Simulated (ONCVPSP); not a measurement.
How hard is this scandium ONCV potential?

ONCVPSP 4.0.1 input, shortened (lines: element, Z, core and valence counts, functional; n l f; lmax; l rc ep ncon nbas qcut; lloc lpopt rc5 dvloc0; l nproj debl; icmod fcfact rcfact), PBE, scalar-relativistic:

```
  Sc 21.00    5    2        4      upf
    1    0    2.00
    2    0    2.00
    2    1    6.00
    3    0    2.00
    3    1    6.00
    3    2    1.00
    4    0    1.50
    2
    0    2.70    0.00    4    8    2.10
    1    2.40    0.26    4    9    3.60
    2    2.25    0.00    3    7    5.70
    4    5    1.45    4.00
    0    2    1.60
    1    3    2.50
    2    3    1.80
    3    4.50    1.75
```

Task: For each optimised wave give the share of its norm inside rc, the residual kinetic energy above qcut (Ha) and the cutoffs (Ha) for errors of 10, 1, 0.1 and 0.01 mHa per electron.

Result:

| wave | norm inside rc | residual KE | 10 mHa | 1 mHa | 0.1 mHa | 0.01 mHa |
| --- | --- | --- | --- | --- | --- | --- |
| 4s | 0.268 | 1.2e-03 | 1.3 | 2.5 | 9.2 | 20.7 |
| s projector 2 | 0.152 | 1.3e-01 | 4.7 | 11.0 | 21.7 | 31.3 |
| p projector 1 | 0.108 | 5.3e-04 | 1.0 | 4.9 | 38.1 | 48.9 |
| p projector 2 | 0.160 | 7.6e-02 | 47.9 | 61.5 | 78.2 | 117.1 |
| p projector 3 | 0.156 | 3.4e-01 | 39.6 | 73.4 | 84.2 | 117.2 |
| 3d | 0.749 | 7.9e-05 | 11.6 | 13.9 | 16.9 | 47.9 |
| d projector 2 | 0.240 | 1.9e-03 | 14.1 | 18.1 | 49.9 | 92.9 |
| d projector 3 | 0.184 | 1.9e-02 | 17.2 | 31.9 | 57.5 | 67.5 |

The occupied waves need 14 Ha and 17 Ha for 1 and 0.1 mHa. The cutoffs count occupied waves only; projector 3 of the p channel, the hardest unoccupied one, needs 73 Ha at the loose tolerance. Note: ghosts flagged at negative energy: p at -639.5 eV; GHOST(+) flagged for s at 41.9 eV, p at 180.5 eV, p at 466.9 eV. A true bound ghost makes a file unfit for plane-wave use. Its largest configuration-test error is -332 meV.

The ONCVPSP run behind this took 4.1 s of wall time on one thread (processor not recorded).
